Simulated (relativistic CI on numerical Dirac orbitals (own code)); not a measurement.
Sensitivity of the levels of Ts⁶⁰⁺ to α and to the nuclear radius

Method of calculation: Dirac-Coulomb-Breit CI, separate exchange-only KLI orbitals for each configuration, derivatives by finite differences, unscaled Slater integrals, QED left out (own radial code, finite nucleus).

Configuration list (outside the closed core [Ar] 3d10): 4s2.4p6.4d10.4f11, 4s2.4p6.4d9.4f12, 4s2.4p6.4d8.4f13, 4s2.4p6.4d10.4f10.5s, 4s2.4p6.4d10.4f9.5s2, 4s2.4p5.4d10.4f12, 4s2.4p4.4d10.4f13, 4s.4p6.4d10.4f12. Levels of other configurations are missing.

With x = (α/α₀)² − 1 an excitation energy changes as ω = ω₀ + qx; K = 2q/ω₀ is the relative enhancement. Terms are leading LS components, so labels can repeat. The field-shift factor is F = δν/δ⟨r²⟩ for the transition from the lowest level.

Lowest level 4s2.4p6.4d10.4f11 4I°_15/2.

```tsv
Level	ω₀ (cm⁻¹)	q (cm⁻¹)	F (GHz/fm²)
4s2.4p6.4d10.4f11 2G°_9/2	51341	1627	5.11
4s2.4p6.4d10.4f11 2H°_11/2	75130	3358	8.99
4s2.4p6.4d10.4f11 2P°_3/2	85991	4618	10
4s2.4p6.4d10.4f11 2D°_5/2	155571	9912	20
4s2.4p6.4d10.4f11 2F°_7/2	194376	14370	27.6
4s2.4p6.4d10.4f11 4I°_13/2	383692	366200	214
4s2.4p6.4d10.4f11 2H°_9/2	433740	368500	220
4s2.4p6.4d10.4f11 2H°_11/2	446496	365500	220
4s2.4p6.4d10.4f11 4F°_7/2	452008	369200	222
4s2.4p6.4d10.4f11 2K°_15/2	456309	355800	218
4s2.4p6.4d10.4f11 4S°_3/2	461545	372200	223
4s2.4p6.4d10.4f11 4G°_9/2	485993	371500	227
4s2.4p6.4d10.4f11 2D°_5/2	492072	367600	225
```

At this charge energies of transitions that change n are usually good to better than 1 %, and those within a shell (Δn = 0) to a few per cent.

**Question.** Which transition from the lowest level has the largest |K|?

**Answer.** 4s2.4p6.4d10.4f11 4I°_13/2 at 383692 cm⁻¹, K = 1.91.
